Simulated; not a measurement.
Values are calculated unless marked as measured or tabulated.
Q: The mean radii <r> (bohr) of the occupied orbitals of an atom or ion are listed with their occupations. Code: a radial shooting solver on a logarithmic mesh with Libxc functionals. Model: scalar-relativistic Kohn-Sham, OLYP, spin-polarised, spherical densities, point nucleus.

| orbital | occ. | <r> |
|---|---|---|
| 1s | 2 | 0.01503 |
| 2s | 2 | 0.06322 |
| 2p | 6 | 0.05800 |
| 3s | 2 | 0.1631 |
| 3p | 6 | 0.1659 |
| 3d | 10 | 0.1505 |
| 4s | 2 | 0.3564 |
| 4p | 6 | 0.3815 |
| 4d | 10 | 0.3984 |
| 4f | 14 | 0.4065 |
| 5s | 2 | 0.7680 |
| 5p | 6 | 0.8696 |
| 5d | 10 | 1.074 |
| 6s | 2 | 1.859 |
| 6p | 6 | 2.469 |

Name the element and its charge. Open shells, if any, are filled with parallel spins first.

A: Z = 86, radon, charge 0: Rn in [Rn]. The 1s radius gives Z: for a bare nucleus <r> = (2 gamma + 1)/(2Z) with gamma = sqrt(1 - (Z/c)^2), 0.01487 bohr for Z = 86, and screening makes it slightly larger (0.01503 here). The occupations add up to 86, and the charge is Z minus that.

Time and hardware: the run behind this took 0.33 s (wall time) on one thread of Arm Neoverse V2. The host was shared with other jobs.
